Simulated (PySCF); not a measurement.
Computed structure and properties of [Tl(NC)2]−

System: [Tl(NC)2]− (singlet); start: displaced along the imaginary mode (C2v). Method: PySCF 2.14.0, RKS r2SCAN, Tl def2-SVP with ECP60, N def2-SVP, C def2-SVP; non-relativistic Hamiltonian with scalar-relativistic core potentials where named; density fitting; no spin-orbit coupling.

Input of the relaxation:

```python
mol = gto.M(atom='''
Tl    -0.02610     0.00250     0.00000
N      0.24886    -0.02386     2.64558
C     -0.06753     0.00648     3.82880
N      0.24886    -0.02386    -2.64558
C     -0.06753     0.00648    -3.82880''',
    basis={'Tl': 'def2-SVP', 'N': 'def2-SVP', 'C': 'def2-SVP'},
    ecp={'Tl': 'def2-SVP'},
    charge=-1, spin=0)
mf = dft.RKS(mol, xc='R2SCAN')
mf.grids.atom_grid = (50, 194)
mf = mf.density_fit()  # fitting sets: Tl def2-universal-JKFIT, N def2-universal-JKFIT, C def2-universal-JKFIT
mf.conv_tol = 1e-08; mf.max_cycle = 55
mf.kernel(dm0)  # dm0: converged density of the start geometry
# quasi-Newton relaxation in Cartesian coordinates to a largest gradient under 0.00045 Eh/bohr, steps kept in the point group
```

Run from Python with OMP_NUM_THREADS=2; the lines above give its settings. Where DIIS fails, smearing, a level shift and second-order steps follow.
It took 70 s on 2 threads of Arm Neoverse V1 (shared host), from the converged density of the start.

Course of the relaxation:

```json
{"step": "0", "energy above end (eV)": "0.7942", "largest force component within the symmetry (eV/Å)": "3.830"}
{"step": "1", "energy above end (eV)": "0.7844", "largest force component within the symmetry (eV/Å)": "4.660"}
{"step": "2", "energy above end (eV)": "0.5982", "largest force component within the symmetry (eV/Å)": "0.513"}
{"step": "3", "energy above end (eV)": "0.5520", "largest force component within the symmetry (eV/Å)": "0.431"}
{"step": "4", "energy above end (eV)": "0.4951", "largest force component within the symmetry (eV/Å)": "0.599"}
{"step": "5", "energy above end (eV)": "0.4102", "largest force component within the symmetry (eV/Å)": "0.802"}
{"step": "6", "energy above end (eV)": "0.3970", "largest force component within the symmetry (eV/Å)": "0.650"}
{"step": "7", "energy above end (eV)": "0.3840", "largest force component within the symmetry (eV/Å)": "0.526"}
{"step": "21", "energy above end (eV)": "0.0042", "largest force component within the symmetry (eV/Å)": "0.091"}
{"step": "22", "energy above end (eV)": "0.0023", "largest force component within the symmetry (eV/Å)": "0.330"}
{"step": "23", "energy above end (eV)": "0.0013", "largest force component within the symmetry (eV/Å)": "0.064"}
{"step": "24", "energy above end (eV)": "0.0005", "largest force component within the symmetry (eV/Å)": "0.064"}
{"step": "25", "energy above end (eV)": "0.0002", "largest force component within the symmetry (eV/Å)": "0.143"}
{"step": "26", "energy above end (eV)": "0.0000", "largest force component within the symmetry (eV/Å)": "0.004"}
```
(The steps between are left out.)

Relaxed geometry (C2v):

```xyz
5

Tl   -1.3394    0.1284    0.0000
N     0.2478   -0.0238    1.8018
C     0.5901   -0.0566    2.9335
N     0.2478   -0.0238   -1.8018
C     0.5901   -0.0566   -2.9335
```

| contact | Å |
| --- | --- |
| Tl1–N2 (NC) | 2.406 |
| Tl1–N4 (NC) | 2.406 |

On the finer grid (75, 302):

* HOMO: -1.89 eV
* LUMO: 1.77 eV
* Dipole about the centre of mass: 8.23 D
* Set of Mulliken populations of Tl1 outside the core potential: s 3.90, p 6.72, d 10.05
* D3(BJ) dispersion energy (not in the energies): -0.033 eV

| atom | Mulliken (e) | Löwdin (e) | spin (e) |
| --- | --- | --- | --- |
| Tl1 | 0.32 | 0.11 | 0.00 |
| N2 | -0.28 | -0.21 | 0.00 |
| C3 | -0.38 | -0.35 | 0.00 |
| N4 | -0.28 | -0.21 | 0.00 |
| C5 | -0.38 | -0.35 | 0.00 |

No frequency check is given for this geometry.

Taking off one NC (charge -1, singlet; the rest: singlet) in vacuum, both parts rigid, costs 2.09 eV; the small basis without counterpoise inflates it.

Rigid scan of NC along the line from its metal:

distance to N2 (Å), energy (eV) and a bar:
```
     2.11      0.375 #########
     2.21      0.142 ###
     2.31      0.030 #
     2.41      0.000 
     2.51      0.023 #
     2.61      0.083 ##
     2.81      0.257 ######
     3.11      0.554 #############
     3.51      0.906 ######################
     4.01      1.234 ##############################
```

One start shape was tried, so this needn't be the lowest isomer.
